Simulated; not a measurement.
Initial-state core-level shifts of the fermium ion Fm2+ when its valence configuration changes from [Rn] 5f12. Method: non-relativistic Kohn-Sham, r2SCAN, spin-polarised, spherical densities, point nucleus; open shells are filled with parallel spins first (spin-orbit coupling, left out, can overturn this in heavy ions); meta-GGA in the generalised Kohn-Sham scheme; relativity is left out, which matters for an element this heavy; computed with a radial shooting solver on a logarithmic mesh with Libxc functionals. Shifts are changes of the shell-averaged eigenvalues in eV (positive: less bound); the change of the density at the nucleus, which sets a Mossbauer isomer shift, is in e/bohr^3, on a base of 7.237e+05.

[
 {"valence": "5f11 7p1", "2s": "-11.078", "3p": "-11.331", "4p": "-11.231", "5d": "-10.499", "density at nucleus": "+15.56"},
 {"valence": "5f11 6d1", "2s": "-7.001", "3p": "-7.282", "4p": "-7.187", "5d": "-6.435", "density at nucleus": "+12.16"},
 {"valence": "5f10 7p2", "2s": "-22.425", "3p": "-22.961", "4p": "-22.709", "5d": "-21.025", "density at nucleus": "+32.38"},
 {"valence": "5f11 6d0.5 7p0.5", "2s": "-9.065", "3p": "-9.334", "4p": "-9.237", "5d": "-8.495", "density at nucleus": "+13.82"},
 {"valence": "5f11.5 7p0.5", "2s": "-5.518", "3p": "-5.641", "4p": "-5.597", "5d": "-5.257", "density at nucleus": "+7.65"},
 {"valence": "5f10 7s2", "2s": "-20.900", "3p": "-21.431", "4p": "-21.176", "5d": "-19.505", "density at nucleus": "+68.73"},
 {"valence": "5f11 7s1", "2s": "-10.128", "3p": "-10.380", "4p": "-10.279", "5d": "-9.551", "density at nucleus": "+31.39"},
 {"valence": "5f11.5 6d0.5", "2s": "-3.486", "3p": "-3.622", "4p": "-3.580", "5d": "-3.225", "density at nucleus": "+6.01"},
 {"valence": "5f11 7s0.5 7p0.5", "2s": "-10.608", "3p": "-10.861", "4p": "-10.760", "5d": "-10.030", "density at nucleus": "+23.06"}
]

Time and hardware: 10 timed runs behind this took 0.31 to 0.36 s of wall time each (median 0.34 s), on one thread (processor not recorded).
